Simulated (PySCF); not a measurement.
Job file and geometry (Å, from GFN2-xTB) of an NMR shielding run on SMILES [GeH3][Ge@H]1[CH2][O][GeH2]1, CH$_{8}$Ge$_{3}$O, PySCF 2.14.0, density-fitted response routines, GIAO PBE0/pcSseg-1 NMR shielding, non-relativistic, gas phase; density fitting, a coarse starting grid and PySCF grid level 2 are the driver's defaults:

```
$ OMP_NUM_THREADS=1 python probes_run.py task.json out

{"job": {"kind": "nmr", "xc": "PBE0", "basis": "pcSseg-1"}, "charge": 0, "multiplicity": 1}
Ge     2.487736    -0.024644     0.249938
Ge     0.232612    -0.189346    -0.615122
C     -1.262990    -1.147539     0.362080
O     -2.273728    -0.165342     0.365297
Ge    -1.620222     1.380355    -0.334188
H      3.270583    -1.294392     0.077333
H      2.532808     0.279325     1.720233
H      3.314309     1.044442    -0.406054
H      0.319412    -0.677189    -2.078261
H     -1.619865    -2.050307    -0.144353
H     -1.001682    -1.424948     1.390107
H     -1.733998     2.442392     0.772139
H     -2.649364     1.827679    -1.376877
```

Q: What does the program print?

A: 
```
coarse grid: 52384 points
cycle   1  E = -6347.3413625302  dE = -1.586e+00  |g| = 1.592e+00  |ddm| = 3.558e+00
cycle   2  E = -6346.6550781825  dE =  6.863e-01  |g| = 2.339e+00  |ddm| = 2.650e+00
cycle   3  E = -6347.4697851667  dE = -8.147e-01  |g| = 6.425e-01  |ddm| = 2.440e+00
cycle   4  E = -6347.5480814481  dE = -7.830e-02  |g| = 1.060e-01  |ddm| = 5.136e-01
cycle   5  E = -6347.5491756480  dE = -1.094e-03  |g| = 2.784e-02  |ddm| = 1.007e-01
cycle   6  E = -6347.5493279880  dE = -1.523e-04  |g| = 9.663e-03  |ddm| = 3.983e-02
cycle   7  E = -6347.5493515424  dE = -2.355e-05  |g| = 2.776e-03  |ddm| = 1.011e-02
cycle   8  E = -6347.5493532221  dE = -1.680e-06  |g| = 4.492e-04  |ddm| = 2.969e-03
final grid: 104512 points
cycle   9  E = -6347.5493046599  dE = -5.216e-08  |g| = 4.648e-04  |ddm| = 1.664e-03
cycle  10  E = -6347.5493046381  dE =  2.179e-08  |g| = 5.658e-04  |ddm| = 1.018e-03
cycle  11  E = -6347.5493047136  dE = -7.543e-08  |g| = 9.164e-05  |ddm| = 5.185e-04
cycle  12  E = -6347.5493047149  dE = -1.310e-09  |g| = 1.607e-05  |ddm| = 6.565e-05
cycle  13  E = -6347.5493047150  dE = -7.822e-11  |g| = 6.247e-06  |ddm| = 1.832e-05
converged SCF energy = -6347.5493047150

GIAO shielding tensors (ppm)
atom      isotropic    diamagn.    paramagn.     s11        s22        s33       span
  0 Ge    1669.426    2754.598   -1085.172   1637.882   1648.379   1722.018     84.136
  1 Ge    1407.127    2755.467   -1348.340   1126.658   1415.759   1678.964    552.307
  2 C      109.359     247.163    -137.804     51.826    101.758    174.492    122.665
  3 O      261.755     401.537    -139.783    159.762    209.729    415.773    256.010
  4 Ge    1280.334    2755.747   -1475.413   1072.971   1188.936   1579.095    506.124
  5 H       28.206      28.282      -0.076     21.271     22.585     40.763     19.493
  6 H       27.979      28.514      -0.535     21.012     22.964     39.961     18.950
  7 H       28.223      28.135       0.088     21.506     22.575     40.588     19.082
  8 H       25.557      28.823      -3.267     19.796     22.020     34.854     15.058
  9 H       26.442      29.481      -3.040     21.365     25.933     32.028     10.663
 10 H       26.394      30.228      -3.833     21.005     26.820     31.358     10.353
 11 H       25.286      28.084      -2.798     19.863     20.704     35.290     15.427
 12 H       25.244      27.825      -2.582     19.071     20.820     35.840     16.769
```

Relativistic effects, spin–orbit coupling among them, are left out; they matter for Ge and for the light atoms bonded to it.

Size and cost of the density-fitted run: 197 basis functions, 62 s wall time on 1 thread of an Arm Neoverse N1, shared host; peak memory 0.84 GiB.
